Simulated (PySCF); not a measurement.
The isolated species (Me2Al-mu-NH2)2 (C4H16Al2N2) is ionised with Mg Kα (hν = 1253.6 eV). Calculated photoelectron kinetic energies of its computed core levels, recoil neglected:

```json
{"line": "1", "kinetic energy (eV)": "964.46"}
{"line": "2", "kinetic energy (eV)": "848.73"}
```

Theory: delta-SCF UKS SCAN, pcX-2 on the ionised atom, pcseg-1 elsewhere, spin-free X2C (PySCF 2.14.0).

Task: Which element, shell and site does each line come from? Bonds: Al1–C2, Al1–C3, Al1–N4, Al1–N8, N4–Al5, Al5–C6, Al5–C7, Al5–N8. Hydrogens: H9, H10, H11 on C2; H12, H13, H14 on C3; H15, H16 on N4; H17, H18, H19 on C6; H20, H21, H22 on C7; H23, H24 on N8.

Result: Against the vacuum level, binding energy = hν − kinetic energy.

| line | binding energy (eV) | level | atoms | environment |
| --- | --- | --- | --- | --- |
| 1 | 289.14 | C 1s | C2/C3/C6/C7 | carbon bonded to Al and 3 H |
| 2 | 404.87 | N 1s | N4/N8 | nitrogen bonded to 2 Al and 2 H |

Out of reach at this photon energy: Al 1s (1565.4 eV).

Task: Where does line 1 move with hν = 800.0 eV?

Result: To 800.0 − 289.14 = 510.86 eV; every photoline shifts by the change in photon energy, -453.6 eV.

Task: Express the binding energy of N 1s of N4/N8 in atomic units and per mole.

Result: 404.87 eV = 14.8787 Eh = 39064 kJ/mol.

Other core shells, valence and Auger electrons aren't listed. One atom of each set of topologically equivalent atoms was ionised and stands for the set; in this conformer not all members are related by symmetry, and their own values weren't computed. Geometry: PBE0-D3(BJ)/def2-SVP, one conformer, isolated molecule.

Time: 37 s wall, 1.7 min CPU; peak memory 1.1 GiB. Hardware: 2 threads, AMD EPYC 9R45 (x86_64) (shared host).
